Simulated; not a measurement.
All-electron atom: the thallium ion Tl4+ in [Xe] 4f14 5d9.

Calculated with a radial shooting solver on a logarithmic mesh with Libxc functionals: Dirac Kohn-Sham, LDA (Slater exchange, Perdew-Wang correlation), spin-unpolarised, spherical densities, finite nucleus; open shells fill j = l - 1/2 first; Fermi nuclear charge, rms radius 5.4759 fm.

Energy parts (hartree):
| part | energy |
|---|---|
| total | -20268.5447 |
| kinetic | 23458.9760 |
| electron-nucleus | -51075.6162 |
| Hartree | 7717.3581 |
| exchange-correlation | -369.2626 |

Orbitals (lengths in bohr, moments of r in powers of bohr; <r^-3> diverges for s and p1/2; r(max) is where P^2 peaks):
orbital  occ.  eigenvalue (hartree)      <r^2>   r(max)  <r^-3>   <1/r>
1s1/2       2             -3138.842  0.0003695  0.01004       -   99.28
2s1/2       2             -559.9066   0.005556  0.05841       -   24.51
2p1/2       2             -537.9090   0.003914  0.04280       -   24.48
2p3/2       4             -462.0863   0.005097  0.05040   22380   19.68
3s1/2       2             -134.9201    0.03604   0.1644       -   8.989
3p1/2       2             -124.9247    0.03276   0.1531       -   8.909
3p3/2       4             -108.0720    0.03913   0.1685    5255   7.654
3d3/2       4             -91.43329    0.02988   0.1309   921.6   7.556
3d5/2       6             -87.83069    0.03161   0.1351   756.4   7.275
4s1/2       2             -31.40732     0.1735   0.3696       -   3.817
4p1/2       2             -27.09253     0.1761   0.3671       -   3.710
4p3/2       4             -22.98535     0.2081   0.3987    1284   3.272
4d3/2       4             -15.90729     0.2173   0.3903   203.7   3.075
4d5/2       6             -15.14069     0.2284   0.3999   163.2   2.976
5s1/2       2              -6.49707     0.8577   0.8076       -   1.579
4f5/2       6              -5.99170     0.2589   0.3551   35.29   2.626
4f7/2       8              -5.82235     0.2662   0.3597   33.46   2.588
5p1/2       2              -5.03535     0.9869   0.8478       -   1.458
5p3/2       4              -4.27439      1.188   0.9255   234.6   1.299
5d3/2       4              -2.24594      1.874    1.082   24.82   1.024
5d5/2       5              -2.15474      1.991    1.114   19.47  0.9890
6s1/2       0              -1.73707      4.697    1.885       -  0.6287
6p1/2       0              -1.37529      5.989    2.112       -  0.5534
6p3/2       0              -1.25743      6.971    2.295   37.50  0.5097

The highest occupied level is 5d5/2 at -58.634 eV. The density falls to 0.001 e/bohr^3 at r = 3.04 bohr. For comparison, the ionisation energy in NIST's Atomic Spectra Database is 62.6 eV (measured). In exact Kohn-Sham theory the highest level is minus the ionisation energy, but local and semilocal functionals leave it too shallow, through self-interaction and a potential that decays too fast; potentials with the right tail come closer.

Beside tabulated values, note that spin-unpolarised runs miss the spin-polarisation part of the exchange energy of open shells.

Timing: the run behind this took 0.15 s (wall time) on one thread (processor not recorded).
